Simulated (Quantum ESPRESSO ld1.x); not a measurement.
The plutonium ion Pu4+, 90 electrons, occupied as [Rn] 5f4. All-electron calculation, scalar-relativistic Kohn-Sham, LDA (Slater exchange, Perdew-Wang correlation), spin-polarised, spherical densities, point nucleus; open shells are filled with parallel spins first. Program: ld1.x of Quantum ESPRESSO 7.5.

Normalised radial functions P(r) = r R(r), r in bohr:

```
   r/bohr * 6s down, o 5f up (the largest magnitude, 1.03, reaches the edge; | marks zero, & curves that meet)
 0.001983                             o  *
 0.002666                             o  *
 0.003555                             o  *
  0.00478                             o   *
 0.006375                             o  *
 0.008572                             o  *
  0.01143                             o *
  0.01525                             &
   0.0205                          *  o
  0.02734                        *    o
  0.03676                        *    o
  0.04903                          *  |o
  0.06592                             |*o
  0.08792                             |   o *
   0.1182                             |      &
   0.1577                             *         o
    0.212                    *        |            o
   0.2827                     *       |          o
   0.3801                             |   o*
    0.507                     o       |              *
   0.6816         o                   |     *
   0.9091    o         *              |
    1.222  *   o                      |
     1.63       *    o                |
    2.192                   *o        |
    2.923                         o*  |
     3.93                            o*
    5.242                             &
```

6s down: eigenvalue -88.763 eV, 5 radial nodes at r = 0.0148, 0.0611, 0.157, 0.345, 0.744 bohr, <r> = 1.38 bohr, 90 % of the charge inside 1.95 bohr. 5f up: eigenvalue -44.340 eV, 1 radial node at r = 0.418 bohr, <r> = 1.22 bohr, 90 % of the charge inside 1.91 bohr.

The calculation behind this took 1.9 s of wall time on one thread (processor not recorded).
